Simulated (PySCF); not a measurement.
Heteronuclear NMR

Atoms are numbered as in `[CH2:1]=[CH:2][C:3](=[O:4])[C:5]1=[CH:6][C:7](=[O:8])[SiH2:9][CH2:10]1` (H(Xn): hydrogen on atom n). Ha(C1) is cis to C3; Hb(C1) is trans to C3.

PySCF 2.14.0 with density-fitted response routines calculation with shieldings: GIAO PBE0/pcSseg-1 and GFN2-xTB geometry; no solvent model, single conformer, one averaged value for each set of equivalent atoms, non-relativistic.

Q: Where does $^{29}$Si resonate?

A: 
```tsv
atoms	environment	σ (ppm)	δ (ppm)
Si9	silicon bonded to 2 C, 2 H, in a 5-membered ring	420.6	-65.8
```

Shieldings were converted by a linear fit to measured shifts: $^{29}$Si: δ = 279.94 − 0.822σ (rms 8.9 ppm, 72 shifts, 25.8 ppm with the 6 outliers that the fit left out vs TMS, solution or neat liquid). Occasional misses reach two or three times the rms, and more in compound classes unlike the fitted ones.

On a 300 MHz spectrometer $^{29}$Si resonates near 59.6 MHz, so 1 ppm is 59.6 Hz.

Q: Predict the $^{17}$O NMR data.

A: 
```
atoms      environment  σ (ppm)  δ (ppm)
   O8  carbonyl oxygen   -540.8    759.3
   O4    ketone oxygen   -301.6    541.4
```

Shieldings were converted by a linear fit to measured shifts: $^{17}$O: δ = 266.70 − 0.911σ (rms 10.7 ppm, 155 shifts, 12.2 ppm with the 3 outliers that the fit left out vs liquid water, solution or neat liquid). Occasional misses reach two or three times the rms, and more in compound classes unlike the fitted ones.

On a 500 MHz spectrometer $^{17}$O resonates near 67.8 MHz, so 1 ppm is 67.8 Hz.

Time and hardware: the PBE0/pcSseg-1 NMR shielding run behind this (18 atoms in its input) needed 87 s of wall time on one thread of Intel Xeon at 2.7 GHz, with a peak memory of 0.96 GiB. The host was shared with other jobs.
